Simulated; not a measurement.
Consider the ligand exchange at the Al–S bond: `C[S][Al]([Cl])[Cl]` + `BO` → `B[O][Al]([Cl])[Cl]` + CH₃SH.

Gas-phase electronic energies from the program, PBE0-D4/def2-TZVP geometries. CBS: MP2 limit from def2 TZ/QZ plus the TZ coupled-cluster correction, frozen cores. This one scheme is used for every species. DFT in def2-TZVPP. HSE06 is defined as in plane-wave codes. Each species was taken in one conformer, which may not be the lowest.

CCSD(T)/CBS gives -19.2 kJ/mol.

(1) Another level gave -21.3 kJ/mol. Which?
A. HF/def2-TZVPP
B. PBE-QIDH/def2-TZVPP
C. ωB97X-V/def2-TZVPP
D. HSE06/def2-TZVPP

Largest T1 diagnostic among the species: 0.014.

Results:

(1) C. ωB97X-V -21.3, PBE-QIDH -17.0, HF/def2-TZVPP -43.6, HSE06 -12.6 kJ/mol.

From BLYP to BHLYP (50 % exact exchange), in def2-TZVPP and without D4, ΔE moves by −8.0 kJ/mol. In def2-TZVPP, CCSD(T) changes the Hartree–Fock value by +21.4 kJ/mol (the triples alone add +5.2 kJ/mol) and MP2 changes it by +24.4 kJ/mol. Leaving LDA and LC-ωPBE aside and taking each functional with its dispersion term where it has one, the values, not all of them listed here, spread over 24.0 kJ/mol, from CAM-B3LYP-D4 to revPBE-D4.

CCSD(T)/CBS has its own doubt, a few kJ/mol and more with outer-core shells, so smaller differences from it don't rank the levels.

Wall-clock times of runs on species here (5 to 8 atoms): revPBE-D4/def2-TZVPP single point (4 runs), 0.3 to 8.6 s each; PBE0-D4/def2-TZVP vibrational analysis (4 runs), 7.5 s to 4.3 min each. They ran on 2 to 4 threads of various AMD EPYC, Arm Neoverse and Intel Xeon processors (where recorded). Some hosts were shared, and the program was a development build.
